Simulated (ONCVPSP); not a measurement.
# Scattering properties, ONCV potential for No

```
Element                 : nobelium (No)
Generator               : ONCVPSP 4.0.1
Type                    : optimised norm-conserving Vanderbilt (ONCV)
Functional              : PBE
Relativity              : scalar-relativistic
Frozen core             : [Xe] 4f14 5d10
Valence charge          : 24
Reference configuration : 5f14 6s2 6p6 (charge +2)
Partial waves           : 6s: rc 1.20 bohr, ncon 4, nbas 7, qcut 4.5 1/bohr, 2 projectors, debl 2.1 Ha; 6p: rc 1.85 bohr, ncon 4, nbas 8, qcut 8.9 1/bohr, 2 projectors, debl 0.3 Ha; d scattering state at 0.3 Ha: rc 1.45 bohr, ncon 4, nbas 8, qcut 6.2 1/bohr, 2 projectors, debl 1.5 Ha; 5f: rc 0.85 bohr, ncon 4, nbas 7, qcut 14.8 1/bohr, 2 projectors, debl 0.4 Ha
Local potential         : polynomial inside 0.55 bohr (lpopt 5, dvloc0 2 Ha)
Core correction         : polynomial model core, fcfact 0.35
```

In the s channel the program set the typed energies aside and used -2.913, 0.250 Ha. In the p channel the program set the typed energies aside and used -1.498, 0.250 Ha. In the d channel the program set the typed energies aside and used 0.050, 1.550 Ha. In the f channel the program set the typed energies aside and used -0.769, 0.250 Ha.

The phase is arctan(r·R′/R) of the radial function R(r), unwrapped; energies in Ha, scanned from -4 to 5 Ha. A pole is an energy at which the radial function vanishes at the test radius. The pseudo phase is shifted by a multiple of π to meet the all-electron one at the reference energy, and phase errors are pseudo minus all-electron; the curves can meet again beyond the range given. Levels narrower than the energy grid can be missing from the lists of poles.

**Question.** For each channel, where are the poles, and over which energies does the pseudopotential scatter like the atom?

**Answer.**

```csv
channel,radius (bohr),reference energy (Ha),"poles, all-electron","poles, pseudo",unbroken range about the reference energy with phases within 0.05 rad,phase error 1 Ha above the reference energy (rad)
s,1.22,-2.91,2.61,2.60,the whole range,-0.000
p,1.88,-1.50,-0.39,"-0.39, 3.16",below 2.5,-0.000
d,1.47,0.05,none,none,above -3.4,+0.000
f,0.86,-0.77,none,none,the whole range,+0.000
```

Note: ghosts flagged at negative energy: s at -1494.0 eV, s at -154.7 eV, p at -1158.5 eV, d at -6038.5 eV, d at -113.2 eV; GHOST(+) flagged for p at 85.5 eV. A true bound ghost makes a file unfit for plane-wave use.

Phases in the f channel:

| E (Ha) | all-electron | pseudo |
| --- | --- | --- |
| -3.98 | 0.284 | 0.284 |
| -3.74 | 0.193 | 0.193 |
| -3.50 | 0.095 | 0.095 |
| -3.26 | -0.008 | -0.008 |
| -3.02 | -0.114 | -0.114 |
| -2.78 | -0.221 | -0.221 |
| -2.54 | -0.326 | -0.326 |
| -2.30 | -0.428 | -0.428 |
| -2.06 | -0.524 | -0.524 |
| -1.82 | -0.614 | -0.614 |
| -1.58 | -0.697 | -0.697 |
| -1.34 | -0.772 | -0.772 |
| -1.10 | -0.841 | -0.841 |
| -0.86 | -0.902 | -0.902 |
| -0.62 | -0.958 | -0.958 |
| -0.38 | -1.008 | -1.008 |
| -0.14 | -1.054 | -1.054 |
| 0.10 | -1.095 | -1.095 |
| 0.34 | -1.132 | -1.132 |
| 0.58 | -1.166 | -1.166 |
| 0.82 | -1.197 | -1.197 |
| 1.06 | -1.225 | -1.225 |
| 1.30 | -1.251 | -1.251 |
| 1.54 | -1.274 | -1.274 |
| 1.78 | -1.296 | -1.296 |
| 2.02 | -1.317 | -1.317 |
| 2.26 | -1.336 | -1.336 |
| 2.50 | -1.353 | -1.353 |
| 2.74 | -1.370 | -1.370 |
| 2.98 | -1.385 | -1.385 |
| 3.22 | -1.400 | -1.400 |
| 3.46 | -1.414 | -1.414 |
| 3.70 | -1.427 | -1.427 |
| 3.94 | -1.439 | -1.439 |
| 4.18 | -1.450 | -1.451 |
| 4.42 | -1.462 | -1.462 |
| 4.66 | -1.472 | -1.472 |
| 4.90 | -1.482 | -1.483 |

Cost: the ONCVPSP run behind this took 6.2 s on one thread (processor not recorded).
